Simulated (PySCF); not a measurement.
A PySCF script (with the pyscf-properties extension) for the NMR shieldings of `[SiH2]([SiH2]OCC(C)=O)Br`, C₃H₉BrO₂Si₂, on a GFN2-xTB geometry:

```python
import basis_set_exchange as bse
import numpy as np
from pyscf import gto, dft
from pyscf.prop import nmr

atoms = """
C    -2.052664    1.254732   -0.191506
C    -2.387422   -0.192194    0.017893
O    -3.505296   -0.636814    0.009323
C    -1.191327   -1.107018    0.250344
O     0.017019   -0.421582    0.252947
Si    1.503434   -1.077599    0.272862
Si    2.666341    0.891769    0.281128
Br    4.826827    0.348329    0.306854
H    -2.958896    1.832423   -0.347271
H    -1.514234    1.626310    0.678142
H    -1.393942    1.350203   -1.052374
H    -1.197338   -1.877582   -0.530341
H    -1.336209   -1.623087    1.207745
H     1.695361   -1.934317    1.451093
H     1.701626   -1.947150   -0.894646
H     2.543443    1.759017    1.454506
H     2.576279    1.766590   -0.890090
"""
names = dict.fromkeys(["C", "O", "Si", "Br", "H"], "pcSseg-1")
basis = {el: gto.basis.parse(bse.get_basis(n, elements=[el], fmt="nwchem")) for el, n in names.items()}
mol = gto.M(atom=atoms, basis=basis, charge=0, verbose=0)
mf = dft.RKS(mol, xc="PBE0")
mf.grids.level = 2
mf.grids.alignment = dft.numint.BLKSIZE   # the property module wants whole blocks of grid points
mf.conv_tol = 1e-9
mf.kernel()

calc = nmr.RKS(mf)   # GIAO
C = mf.mo_coeff
Co = C[:, mf.mo_occ > 0]
resp = mf.gen_response(singlet=True, hermi=2)
def vind(x):   # induced exchange potential for any number of trial vectors
    d = np.einsum("pi,xij,qj->xpq", C, 2 * x.reshape(-1, C.shape[1], Co.shape[1]), Co, optimize=True)
    return np.einsum("xpq,pi,qj->xij", resp(d - d.transpose(0, 2, 1)), C, Co, optimize=True).ravel()
mo1, _ = nmr.rhf.solve_mo1(calc, with_cphf=vind)
sigma = calc.kernel(mo1)
for i, s in enumerate(sigma):   # ppm
    print("%2d %-2s %9.2f" % (i, mol.atom_pure_symbol(i), np.trace(s) / 3))
```

Q: What are the results?

A: 
```
 0 C     156.94
 1 C     -27.17
 2 O    -325.05
 3 C     111.67
 4 O     322.96
 5 Si    376.82
 6 Si    398.34
 7 Br   2943.72
 8 H      29.78
 9 H      29.29
10 H      29.32
11 H      27.77
12 H      27.60
13 H      26.49
14 H      26.51
15 H      26.21
16 H      26.19
```

These numbers come from an equivalent density-fitted implementation of the same equations, which agrees with the script to about 0.01 ppm for H and up to a few tenths of a ppm for heavy atoms, so last digits may differ.

Relativistic effects, spin–orbit coupling among them, are left out; they matter for Br and for the light atoms bonded to it.

Size and cost of the density-fitted run: 219 basis functions, 89 s wall time on 1 thread of an Arm Neoverse N1, shared host; peak memory 1.1 GiB.
